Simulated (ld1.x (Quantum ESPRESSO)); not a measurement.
**silver PAW: all-electron and pseudo phase curves**

silver (Ag), PAW, made with ld1.x (Quantum ESPRESSO) 7.5 (BLYP, scalar-relativistic). Core [Ar] 3d10, reference 4s2 4p6 4d10 5s1 5p0. Waves: 4s (bound): rcut 1.20, rcutus 1.45 bohr; 5s (bound): rcut 1.20, rcutus 1.45 bohr; 4p (bound): rcut 1.40, rcutus 1.90 bohr; 5p (bound, empty): rcut 1.40, rcutus 1.90 bohr; 4d (bound): rcut 1.60, rcutus 1.95 bohr; 4d channel at 1.65 Ry: rcut 1.60, rcutus 1.95 bohr. Local part: all-electron potential smoothed inside 1.25 bohr (lloc = -1). Core correction: Bessel-smoothed model core, default radius (core density twice the valence density). Augmentation charge: BESSEL, radius 1.30 bohr.

The phase is arctan(r·u′/u) with u = r·R(r), unwrapped; energies in Ry, scanned from -9 to 5 Ry. A pole is an energy at which the radial function vanishes at the test radius. The pseudo phase is shifted by a multiple of π to meet the all-electron one at the reference energy, and phase errors are pseudo minus all-electron; the curves can meet again beyond the range given. Levels narrower than the energy grid can be missing from the lists of poles.

```csv
channel,radius (bohr),reference energy (Ry),"poles, all-electron","poles, pseudo",unbroken range about the reference energy with phases within 0.05 rad,phase error 1 Ry above the reference energy (rad)
s,2.16,-0.33,"-6.92, 4.28","-6.92, 4.28",the whole range,+0.000
p,2.16,-0.06,-4.17,"-4.12, 4.44",-3.6 to 0.9,-0.053
d,2.16,-0.54,0.04,"0.40, 2.87",-0.7 to -0.2,-1.053
```

The ghost test of this file was not conclusive. Its overlap operator is not positive definite in a basis up to 400 Ry (lowest eigenvalue p -0.48, d -10.21), so the file is unfit for use: the generalised eigenproblem breaks down once the basis is large enough, and its test numbers describe a broken file.

Phases in the p channel:

```
E (Ry)  all-electron  pseudo
 -9.00         1.406   1.411
 -8.52         1.400   1.407
 -8.04         1.394   1.401
 -7.56         1.387   1.395
 -7.08         1.378   1.389
 -6.60         1.367   1.381
 -6.12         1.354   1.372
 -5.64         1.334   1.360
 -5.16         1.297   1.341
 -4.68         1.164   1.282
 -4.20        -1.536  -1.337
 -3.72        -1.728  -1.790
 -3.24        -1.777  -1.810
 -2.76        -1.809  -1.832
 -2.28        -1.840  -1.856
 -1.80        -1.875  -1.886
 -1.32        -1.918  -1.925
 -0.84        -1.975  -1.979
 -0.36        -2.057  -2.058
  0.12        -2.187  -2.187
  0.60        -2.415  -2.429
  1.08        -2.848  -2.929
  1.56        -3.493  -3.668
  2.04        -3.997  -4.158
  2.52        -4.267  -4.397
  3.00        -4.416  -4.527
  3.48        -4.508  -4.609
  3.96        -4.571  -4.667
  4.44        -4.617  -4.712
  4.92        -4.653  -4.750
```

The calculation behind this took 4.5 s (wall time) on one thread (processor not recorded).
